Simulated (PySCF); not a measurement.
An unknown is described by computed data only.

Formula: C5H12Si.

| Property | Result |
| --- | --- |
| Dipole | 0.90 D [CAM-B3LYP/def2-SVPD] |
| Valence photoelectron | vertical ionisation energy: 8.67 eV [ΔSCF CAM-B3LYP/def2-SVPD] |
| Rotational structure | rotational constants A, B, C: 5.084, 1.748, 1.482 GHz [PBE0-D3(BJ)/def2-SVP] |
| 1H NMR | chemical shifts (computed TMS as zero) by class: 2.68 (1 H), 1.25 (6 H), 0.49 (2 H), 0.45 (2 H), 0.34 (1 H) ppm [GIAO KT3/pcSseg-1] |
| NMR, other nuclei | isotropic shieldings of nuclei other than C and H, by class: 468 (1 Si) ppm [GIAO KT3/pcSseg-1] |
| 13C NMR | chemical shifts (computed TMS as zero) by class: 22.8 (2 C), 19.4 (1 C), -3.9 (2 C) ppm [GIAO KT3/pcSseg-1] |

Electronic properties: PySCF, gas phase, density fitting. Levels stand in brackets. One conformer (not necessarily the lowest) at the PBE0-D3(BJ)/def2-SVP geometry, without solvent, vibrations or thermal averaging. NMR classes are plain means over equivalent atoms (diastereotopic ones count apart unless rotation or inversion swaps them), as if these changed places fast.

Question: Give a SMILES that accounts for the data.

Answer: Numbering: `[CH3:1][CH:2]([CH3:3])[SiH:4]1[CH2:5][CH2:6]1`. Its formula, C5H12Si, gives 1 degree of unsaturation: 1 ring and 0 π bonds in the structure found. 5 carbons fall into 3 classes; from least to most shielded: methyl carbon [C1/C3] (22.8 ppm, 2 C), chain sp3 carbon bound to silicon [C2] (19.4 ppm), ring sp3 carbon bound to silicon [C5/C6] (-3.9 ppm, 2 C). Hydrogen classes from least to most shielded: 1 H on an SiH silicon, Si4 (2.68 ppm), 6 H on 2 methyl carbons, C1/C3 (1.25 ppm), 2 H on 2 like atoms (sp3 carbon bound to silicon), C5/C6 (0.49 ppm), 2 H on 2 like atoms (sp3 carbon bound to silicon), C5/C6 (0.45 ppm), 1 H on an sp3 carbon bound to silicon, C2 (0.34 ppm). The other shieldings belong to: 468 ppm, SiH silicon [Si4]. The first electron is taken from the HOMO, whose largest Löwdin shares are 0.28 on the SiH silicon and 0.26 on each of 2 atoms of one kind (sp3 carbon bound to silicon). The optimised geometry has point group Cs and is an asymmetric top. Structure: `CC(C)[SiH]1CC1`. Computed isomers that give other values at the same levels: `C[SiH2]C1CCC1` (rotational constant A: 5.763 GHz; this holds for the one conformer computed); `C/C=C(\C)C[SiH3]` (13C chemical shifts (computed TMS as zero) by class: 131.7 (1 C), 116.5 (1 C), 24.5 (1 C), 18.8 (1 C), 15.9 (1 C) ppm); `[SiH3]CC1CCC1` (rotational constant A: 7.232 GHz; this holds for the one conformer computed). The assignments are read from this structure; whether some other isomer fits the data as well wasn't checked.

Shape of the structure used: `[CH3:1][CH:2]([CH3:3])[SiH:4]1[CH2:5][CH2:6]1`: C1–C2–Si4–C5 88°.

Wall-clock times with 18 atoms in the input: KT3/pcSseg-1 NMR shielding (2 runs), 34 to 72 s each; PBE0-D3(BJ)/def2-SVP geometry optimisation (3 runs), 62 to 83 s each; TDDFT CAM-B3LYP/def2-SVPD, 1.9 min. They ran on one thread of Arm Neoverse V1 or Intel Xeon at 2.5 GHz (where recorded). Each time covers all that its run computed. Some hosts were shared, so the times are rough.
